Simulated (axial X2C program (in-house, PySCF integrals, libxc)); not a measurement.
**DsO⁻ with a deliberately poor setting**

Computed with an axial X2C code built on PySCF integrals.

Input file and command:
```json
{"zs": [110, 8], "q": -1, "bas": ["dyall-av2z", "dyall-av2z"], "levels": ["PBE0", "HF", "TPSSh", "B3LYP"], "cc": false, "r0": 1.73, "npts": 10, "nst": 2, "ntry": 6, "opt": {"pick": 2}}
```
```bash
python so2c_b.py task.json out
```

Keys: zs atomic numbers; q charge; bas basis sets; levels methods; cc coupled cluster on or off; r0 starting distance in Å; npts points on the curve; nst determinants followed; ntry starts of the search; pick rank of the determinant followed. HF also brings MP2.

Problem. One numerical setting was spoiled on purpose. Which, and what came out?

Solution. An excited determinant was followed. States: spin-free M_S = 1/2, Λ = 0; 2c Ω = 5/2. The apparent results, which are not to be taken for properties of DsO⁻:

| Hamiltonian | level | points converged | Re (Å) | ωe (cm⁻¹) | De (eV) | curve-fit residual (μEh) |
| --- | --- | --- | --- | --- | --- | --- |
| spin-free | PBE0 | 10 of 10 | 1.830 | 781 | 3.51 | 0.31 |
| spin-free | HF | 10 of 10 | 1.791 | 888 | 0.95 | 8.5 |
| spin-free | MP2 | 10 of 10 | 1.846 | 733 | 3.37 | 140 |
| spin-free | TPSSh | 10 of 10 | 1.850 | 740 | 3.64 | 0.18 |
| spin-free | B3LYP | 10 of 10 | 1.856 | 734 | 3.45 | 0.97 |
| 2c | PBE0 | 10 of 10 | 1.862 | 780 | 3.56 | 3.6 |
| 2c | HF | 10 of 10 | 1.968 | 360 | 1.47 | 19 |
| 2c | MP2 | 10 of 10 | 1.764 | 1328 | 3.13 | 310 |
| 2c | TPSSh | 10 of 10 | 1.878 | 751 | 3.68 | 0.37 |
| 2c | B3LYP | 10 of 10 | 1.883 | 744 | 3.37 | 0.59 |

Timing: 11 timed runs behind this (inputs of 2 atoms) took 11 s to 1.7 min of wall time each (median 27 s), on one thread of Arm Neoverse N1. The hosts were shared with other jobs.
